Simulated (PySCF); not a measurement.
NMR data sheet: C$_{4}$H$_{9}$NO$_{2}$Si$_{2}$

```yaml
Formula: C4H9NO2Si2
SMILES: "[SiH3]Cc1nocc1O[SiH3]"
InChI: InChI=1S/C4H9NO2Si2/c8-2-3-4(7-9)1-6-5-3/h1H,2H2,8-9H3
Point_group_of_the_computed_structure: C1
Degrees_of_unsaturation: 3
Carbon_signals: 4
Proton_signals: 4
```

Bonds (- single, = double, # triple, : aromatic): Si1-C2, C2-C3, C3:N4, N4:O5, O5:C6, C6:C7, C7-O8, O8-Si9, C7:C3. Si1 carries H10, H11, H12; C2 carries H13, H14; C6 carries H15; Si9 carries H16, H17, H18.

Level of theory: GIAO PBE0/pcSseg-1 shieldings, GFN2-xTB geometry, in PySCF 2.14 (one conformer, no relativistic terms, equivalent nuclei averaged, in vacuum).

Scale: $^{1}$H (31.72 ppm), $^{13}$C (186.93 ppm), $^{29}$Si (349.16 ppm) against TMS; $^{15}$N (267.73 ppm) vs NH3; $^{17}$O (336.08 ppm) vs H2O (reference shieldings calculated alike).

| carbon | δC, type | δH (multiplicity) | HMBC from (2–3 bonds) | span of the C tensor (ppm) |
| --- | --- | --- | --- | --- |
| C2 | 7.5, CH2 | 2.46 (q) | H10/H11/H12 | 28 |
| C3 | 159.1, C | – | H15, H10/H11/H12, H13/H14 | 186 |
| C6 | 146.3, CH | 8.18 (s) | – | 152 |
| C7 | 147.1, C | – | H15, H16/H17/H18, H13/H14 | 116 |

Other nuclei:
```json
{"atoms": "H16/H17/H18", "nucleus": "$^{1}$H", "environment": "hydrogen on a silicon bonded to O", "δ (ppm)": "5.13", "σ (ppm)": "26.59"}
{"atoms": "H10/H11/H12", "nucleus": "$^{1}$H", "environment": "hydrogen on a silicon bonded to C", "δ (ppm)": "4.02", "σ (ppm)": "27.70"}
{"atoms": "Si9", "nucleus": "$^{29}$Si", "environment": "silicon bonded to O, 3 H", "δ (ppm)": "-35.3", "σ (ppm)": "384.5"}
{"atoms": "Si1", "nucleus": "$^{29}$Si", "environment": "silicon bonded to C, 3 H", "δ (ppm)": "-70.2", "σ (ppm)": "419.4"}
{"atoms": "N4", "nucleus": "$^{15}$N", "environment": "pyridine-type nitrogen of an azole", "δ (ppm)": "407.5", "σ (ppm)": "-139.8"}
{"atoms": "O5", "nucleus": "$^{17}$O", "environment": "aromatic ring oxygen", "δ (ppm)": "360.6", "σ (ppm)": "-24.5"}
{"atoms": "O8", "nucleus": "$^{17}$O", "environment": "oxygen bonded to C, Si", "δ (ppm)": "48.2", "σ (ppm)": "287.9"}
```

- Carbon types of the structure: 2 × C, 1 × CH, 1 × CH2, leaving 6 H on heteroatoms.
- δC 159.1: substituted aromatic carbon next to a ring nitrogen.
- δC 147.1: aromatic carbon bearing oxygen; σ withdrawal by the attached heteroatom moves it downfield of the ring CH carbons.
- δC 146.3: aromatic CH next to the ring oxygen.
- δC 7.5: sp3 CH2 bonded to Si, on an aromatic ring; an electropositive neighbour leaves it electron-rich and shielded.
- δH 8.18: hydrogen on an aromatic CH next to the ring oxygen; the ring current deshields protons in the ring plane.

Shifts are as computed. Against solution values, carbons near 30 ppm lie about +3 ppm off and those near 130 ppm about +5 ppm. Of 1309 compounds with measured shifts, 239 miss one by over three times the rms of a fit or turn the order of signals round; such compounds aren't used in these exercises. Unscaled 17O shifts of doubly bonded oxygen tend to come out too high, by tens of ppm or more. Experimental scales use liquid or dissolved standards, which lie at an offset from isolated NH3 (liquid NH3: subtract about 20 ppm) and H2O (liquid H2O: subtract about 36 ppm). Unscaled 15N shifts of sp2 nitrogen come out 20 to 40 ppm too high even then. No couplings were computed; multiplicities are counted from neighbouring protons, with m where these are inequivalent, close in shift, in a saturated or five-membered ring or joined by F or P, and br s for small geminal =CH2 splittings.

Timing: the PBE0/pcSseg-1 NMR shielding run behind this (18 atoms in its input) took 79 s on one thread of Arm Neoverse N1, with a peak memory of 0.87 GiB. The host was shared with other jobs, which can slow a run.
